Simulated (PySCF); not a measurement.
Unknown compound

Molecular formula: C$_{5}$H$_{12}$Si$_{3}$. Simulated spectra:

1H NMR (400 MHz, computed): δ 6.54 (m, 1H), 6.45 (m, 1H), 6.23 (m, 1H), 4.66 (d, 2H), 4.16 (s, 6H), 1.43 (s, 1H).

13C{1H} NMR (computed): δ 145.8, 139.6, 88.1, 71.9, -11.8.

- geometry from GFN2-xTB
- σ from GIAO-PBE0/pcSseg-1
- code: PySCF
- non-relativistic Hamiltonian, averaged over atoms made equivalent by symmetry, fast rotation or ring inversion, in vacuum, single conformer

Shifts are taken against calculated references (same method and geometry level): TMS for 1H and 13C.

Question: Which of these isomers gave the spectra?
A. C#CC([SiH3])([SiH3])[SiH2]C=C
B. CC#C[Si@H]1[SiH2][C@H](C)[SiH2]1
C. C#C[Si@H](C=C)C([SiH3])[SiH3]
D. C#C[SiH2][Si@@H]1C[SiH2][C@H]1C
E. C#C[Si]([SiH3])([SiH3])C(=C)C

Answer: A. 

- The formula gives 3 degrees of unsaturation (no ring in the answer).
- 5 carbon signals for 5 carbons: no two carbons are equivalent.
- Carbon types of the structure: 2 × C, 2 × CH, 1 × CH2, leaving 8 H on heteroatoms.
- δC 145.8: terminal =CH2 carbon; an sp2 carbon of a C=C bond.
- δC 139.6: alkene CH; as expected for a trigonal carbon in a double bond.
- δC 88.1: alkyne carbon; the triple bond shields along its axis, which puts it between sp3 and sp2 carbons.
- δC 71.9: terminal alkyne carbon; the triple bond shields along its axis, which puts it between sp3 and sp2 carbons.
- δH 6.45: hydrogen on an alkene CH; attached to an sp2 carbon and in the plane of the double bond.

The others: C#C[SiH2][Si@@H]1C[SiH2][C@H]1C would give 10 signals for carbon-bound and other non-exchanging H, not 6; CC#C[Si@H]1[SiH2][C@H](C)[SiH2]1 has carbons computed at 120.0, 78.0, 21.8, 9.4, 6.7, with a different DEPT pattern; C#C[Si]([SiH3])([SiH3])C(=C)C would give 5 signals for carbon-bound and other non-exchanging H, not 6; C#C[Si@H](C=C)C([SiH3])[SiH3] would give 8 signals for carbon-bound and other non-exchanging H, not 6.

Shifts are as computed. Against solution values, carbons near 30 ppm lie about +3 ppm off and those near 130 ppm about +5 ppm. Of 1309 compounds with measured shifts, 239 miss one by over three times the rms of a fit or turn the order of signals round; such compounds aren't used in these exercises. No couplings were computed; multiplicities are counted from neighbouring protons, with m where these are inequivalent, close in shift, in a saturated or five-membered ring or joined by F or P, and br s for small geminal =CH2 splittings.

Timing: 5 timed runs behind this (PBE0/pcSseg-1 NMR shielding; inputs of 20 atoms) needed 65 s to 1.8 min of wall time each (median 83 s), on one thread of Arm Neoverse N1 or Arm Neoverse V1. The hosts were shared, so the times are rough.
